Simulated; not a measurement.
Values are calculated unless marked as measured or tabulated.
Po17+, 67 electrons, occupied as [Kr] 4d10 4f14 5s2 5p5.

Level of theory: scalar-relativistic Kohn-Sham, BLYP, spin-polarised, spherical densities, finite nucleus; open shells are filled with parallel spins first (spin-orbit coupling, left out, can overturn this in heavy ions); Fermi nuclear charge, rms radius 5.5628 fm (a radial shooting solver on a logarithmic mesh with Libxc functionals).

Energy parts (hartree):
part                       energy
total                 -22088.8472
kinetic                25138.7544
electron-nucleus      -54370.4579
Hartree                 7533.1821
exchange-correlation    -390.3257

Orbitals (lengths in bohr, moments of r in powers of bohr; <r^-3> diverges for s and p1/2; r(90%) holds 90 % of the orbital's charge):
| orbital | occ. | eigenvalue (hartree) | r(90%) | <r> | <r^-3> |
|---|---|---|---|---|---|
| 1s up | 1 | -3439.279 | 0.0285 | 0.01554 | - |
| 1s down | 1 | -3439.271 | 0.0285 | 0.01554 | - |
| 2s up | 1 | -631.8451 | 0.102 | 0.06538 | - |
| 2s down | 1 | -631.8409 | 0.102 | 0.06538 | - |
| 2p up | 3 | -541.2129 | 0.0974 | 0.05966 | 32580 |
| 2p down | 3 | -541.2063 | 0.0974 | 0.05966 | 32580 |
| 3s up | 1 | -163.3082 | 0.247 | 0.1687 | - |
| 3s down | 1 | -163.3031 | 0.247 | 0.1687 | - |
| 3p up | 3 | -137.4867 | 0.256 | 0.1710 | 7638 |
| 3p down | 3 | -137.4809 | 0.256 | 0.1710 | 7638 |
| 3d up | 5 | -111.9247 | 0.240 | 0.1550 | 913.4 |
| 3d down | 5 | -111.9191 | 0.240 | 0.1550 | 913.4 |
| 4s up | 1 | -47.87986 | 0.528 | 0.3692 | - |
| 4s down | 1 | -47.87025 | 0.528 | 0.3692 | - |
| 4p up | 3 | -39.38842 | 0.570 | 0.3938 | 1919 |
| 4p down | 3 | -39.37823 | 0.569 | 0.3938 | 1919 |
| 4d up | 5 | -29.79837 | 0.610 | 0.4112 | 205.4 |
| 4d down | 5 | -29.78652 | 0.610 | 0.4110 | 205.5 |
| 4f up | 7 | -19.25777 | 0.656 | 0.4192 | 43.56 |
| 4f down | 7 | -19.24334 | 0.655 | 0.4187 | 43.62 |
| 5s up | 1 | -18.45156 | 1.07 | 0.7645 | - |
| 5s down | 1 | -18.39159 | 1.07 | 0.7639 | - |
| 5p up | 3 | -15.73086 | 1.18 | 0.8370 | 477.3 |
| 5p down | 2 | -15.66712 | 1.18 | 0.8369 | 478.1 |

The highest occupied level is 5p down at -426.32 eV. The density falls to 0.001 e/bohr^3 at r = 1.85 bohr. The electron density at the nucleus is 3.49e+06 e/bohr^3 (large components only). For comparison, the ionisation energy in NIST's Atomic Spectra Database is 444 eV (theoretical). In exact Kohn-Sham theory the highest level is minus the ionisation energy; the functional's error, spin-orbit coupling or QED terms that a run lacks, the filling of open shells and the uncertainty of a tabulated value can all part the two.

The calculation behind this needed 0.28 s on one thread (processor not recorded).
